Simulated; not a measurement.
Values are calculated unless marked as measured or tabulated.
All-electron atom: Te in [Kr] 4d9.5 5s2 5p4.5 (fractional occupations, a model configuration). Code: a radial shooting solver on a logarithmic mesh with Libxc functionals. Model: Dirac Kohn-Sham, PBEsol, spin-unpolarised, spherical densities, finite nucleus; open shells are shared between the two j in proportion to 2j + 1; Fermi nuclear charge, rms radius 4.7423 fm.

Normalised radial functions P(r) = r R(r) (large component), r in bohr:

r,4p3/2,5p1/2,5p3/2
0.002296,0.0039,0.0027,0.0012
0.003088,0.0069,0.0041,0.0020
0.004118,0.0118,0.0062,0.0035
0.005492,0.0201,0.0095,0.0059
0.007326,0.0337,0.0147,0.0100
0.00977,0.0556,0.0226,0.0165
0.01303,0.0898,0.0344,0.0266
0.01752,0.1425,0.0518,0.0422
0.02337,0.2143,0.0747,0.0634
0.03117,0.3047,0.1021,0.0901
0.04157,0.4000,0.1291,0.1182
0.05544,0.4661,0.1441,0.1374
0.07395,0.4451,0.1293,0.1306
0.09942,0.2651,0.0642,0.0763
0.1326,-0.0819,-0.0481,-0.0272
0.1769,-0.4912,-0.1679,-0.1473
0.2359,-0.7097,-0.2122,-0.2059
0.3146,-0.4752,-0.1062,-0.1237
0.4196,0.2137,0.1246,0.0908
0.5597,0.9641,0.3155,0.2912
0.7525,1.2700,0.2662,0.2783
1.004,0.9987,-0.0473,0.0011
1.339,0.5152,-0.4363,-0.3775
1.785,0.1721,-0.6787,-0.6407
2.381,0.0348,-0.6786,-0.6756
3.176,0.0038,-0.4958,-0.5188
4.27,0.0002,-0.2625,-0.2911
5.695,0.0000,-0.1023,-0.1217
7.596,0.0000,-0.0272,-0.0354

4p3/2: eigenvalue -114.64 eV, 2 radial nodes at r = 0.125, 0.388 bohr, <r> = 0.827 bohr, 90 % of the charge inside 1.21 bohr. 5p1/2: eigenvalue -7.103 eV, 3 radial nodes at r = 0.118, 0.363, 0.969 bohr, <r> = 2.50 bohr, 90 % of the charge inside 3.77 bohr. 5p3/2: eigenvalue -6.228 eV, 3 radial nodes at r = 0.124, 0.376, 1.00 bohr, <r> = 2.62 bohr, 90 % of the charge inside 3.97 bohr.

Time and hardware: the run behind this needed 0.16 s (wall time) on one thread (processor not recorded).
